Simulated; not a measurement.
# Isomers

Structures of C2H4BN, closed shell, relaxed at PBE0-D4/def2-TZVP (vibrations not checked; lower isomers may exist, and structures with a doubtful reference or unclear bonds are left out). Computed with an electronic-structure code (basis: def2-TZVPP); correlated methods freeze the cores. B3LYP uses VWN-RPA correlation.

Q: Rank them by CCSD(T) energy, lowest first, and give each one's height above the lowest. Links in brackets join atoms within 1.22 times the sum of their covalent radii (1.1 for two metals). (An estimate is asked for; the value comes from the calculation.)
A.
C₂H₄BN ([CH2][B][N][CH2])
```
8
angstrom
C 0.0068 1.4189 -0.4676
N 0.0015 0.2142 -0.1278
B -0.0038 -1.0496 0.2287
C -0.0091 -2.3970 0.6091
H -0.5950 2.1599 0.0633
H -0.6042 -2.7614 1.4385
H 0.6132 1.7684 -1.3061
H 0.5818 -3.1457 0.0943
```
B.
a complex of C₂H₂BN ([CH][C][B][NH]) + H₂
```
8
angstrom
C -0.6716 2.0473 -1.4398
C -0.4623 0.9822 -0.9182
B -0.2050 -0.3245 -0.2777
N 0.0127 -1.4153 0.2621
H -0.8568 2.9901 -1.9011
H 1.7937 -0.2857 3.2290
H 0.1813 -2.2958 0.6851
H 1.4216 -0.4091 2.5929
```
C.
C₂H₄BN ([CH3][N]1[BH][C]1)
```
8
angstrom
C -0.1218 1.0600 -0.2702
N 0.2214 -0.2923 0.0858
B -0.0118 -1.6175 0.3851
C 1.3644 -0.9354 0.3398
H -0.6452 1.0606 -1.2274
H -0.7877 1.4756 0.4875
H 0.7923 1.6504 -0.3369
H -0.8578 -2.4313 0.5079
```
D.
C₂H₄BN ([CH][N][B][CH3])
```
8
angstrom
C 0.7107 1.1285 0.6283
B 0.0227 -0.0707 -0.0113
C -1.0248 -2.2227 -0.9095
N -0.5475 -1.0968 -0.5054
H 0.6550 2.0313 0.0170
H 1.7568 0.9181 0.8645
H 0.2046 1.3399 1.5769
H -1.8022 -2.0225 -1.6808
```

A: The calculation gives: A (0.0 kJ/mol), B (60.5 kJ/mol), D (114.7 kJ/mol), C (148.0 kJ/mol). Heights count from the lowest.

Q: Do PBE-D4, r2SCAN-D4, PBE0-D4, B3LYP-D4, wB97M-V, HF, MP2 give the same order? (Judge from chemistry; the calculation decides.)

A: By the calculation: All do.

T1 diagnostic: at most 0.022. The restricted Hartree–Fock reference is unstable towards an unrestricted one at one or more of these structures.

For scale, one of the runs: CCSD(T)/def2-TZVPP, 180 basis functions, launched by `dft run in.yaml --threads 2 --pin off --events-out ev --progress --plain --max-ram 4352MiB`. The run took 50 s on 2 CPU threads of an Intel Xeon (shared host), with 1.8 GiB of host memory at its peak.
